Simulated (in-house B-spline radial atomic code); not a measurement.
Whole-atom quantities along the 115-electron series, configuration [Rn] 5f14 6d10 7s2 7p3. Computed with an all-electron radial atomic-structure program (B-spline basis): non-relativistic Hartree-Fock, average of the configuration, point nuclei.

For ions that NIST doesn't list, the configuration is carried over from the isoelectronic series.

This level leaves out relativity, spin-orbit splitting included, which matters for heavy ions.

```json
{"ion": "Mc", "Z": "115", "E/Z² (Eh)": "-3.2956", "Σ<r²> (bohr²)": "107.61", "n(0)/Z³ (bohr⁻³)": "0.72704", "Lamb diamagnetic shielding (ppm)": "15932.3", "repulsion over attraction": "0.15552"}
{"ion": "Lv+", "Z": "116", "E/Z² (Eh)": "-3.3061", "Σ<r²> (bohr²)": "91.698", "n(0)/Z³ (bohr⁻³)": "0.72725", "Lamb diamagnetic shielding (ppm)": "16112.1", "repulsion over attraction": "0.15499"}
{"ion": "Ts2+", "Z": "117", "E/Z² (Eh)": "-3.3165", "Σ<r²> (bohr²)": "81.382", "n(0)/Z³ (bohr⁻³)": "0.72746", "Lamb diamagnetic shielding (ppm)": "16291.3", "repulsion over attraction": "0.15443"}
{"ion": "Og3+", "Z": "118", "E/Z² (Eh)": "-3.3268", "Σ<r²> (bohr²)": "73.772", "n(0)/Z³ (bohr⁻³)": "0.72767", "Lamb diamagnetic shielding (ppm)": "16470.1", "repulsion over attraction": "0.15384"}
```

Time and hardware: 4 timed runs behind this took 0.12 to 0.23 s of wall time each, on one thread (processor not recorded).
